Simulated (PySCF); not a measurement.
## MP2, SCS-MP2 and SOS-MP2 from spin components

System: C₃H₆O₂, singlet, at a GFN2-xTB geometry. Level: MP2/def2-SVP (PySCF). Sums are taken with unrounded values, so a last digit can differ.

PySCF was given this input:
```python
from pyscf import gto, scf, mp

mol = gto.M(
    atom='''
C    -1.669133    0.576172    0.025410
C    -0.461834   -0.281514    0.338319
O     0.235937   -0.762860   -0.804025
C     1.363231   -0.067293   -0.323753
O     0.675425    0.439718    0.796572
H    -1.385486    1.376011   -0.653416
H    -2.051010    1.003843    0.947747
H    -2.432365   -0.039665   -0.441132
H    -0.724604   -1.101474    1.026531
H     1.715222    0.716185   -1.009052
H     2.193759   -0.733959   -0.050910
''',
    basis='def2-svp',
    charge=0,
    spin=0,
    verbose=4,
    max_memory=1800,
)

mf = scf.RHF(mol)
mf.kernel()

pt = mp.MP2(mf, frozen=5)
pt.kernel()
print('E(MP2) = %.10f' % pt.e_tot)
```

It gave an SCF energy of -266.573584 Eh, a same-spin correlation energy of -0.191473 Eh and an opposite-spin one of -0.580695 Eh.

Problem. Work out the MP2, SCS-MP2 (6/5 and 1/3) and SOS-MP2 (1.3 and 0) correlation and total energies.

Solution. MP2: -0.580695 + (-0.191473) = -0.772168 Eh, total -267.345752 Eh, as the program printed. SCS-MP2: 1.2 × (-0.580695) + (-0.191473)/3 = -0.760658 Eh, total -267.334242 Eh. SOS-MP2: 1.3 × (-0.580695) = -0.754903 Eh, total -267.328487 Eh. Opposite spins carry 75 % of the MP2 correlation; same-spin pairs are already kept apart by exchange.
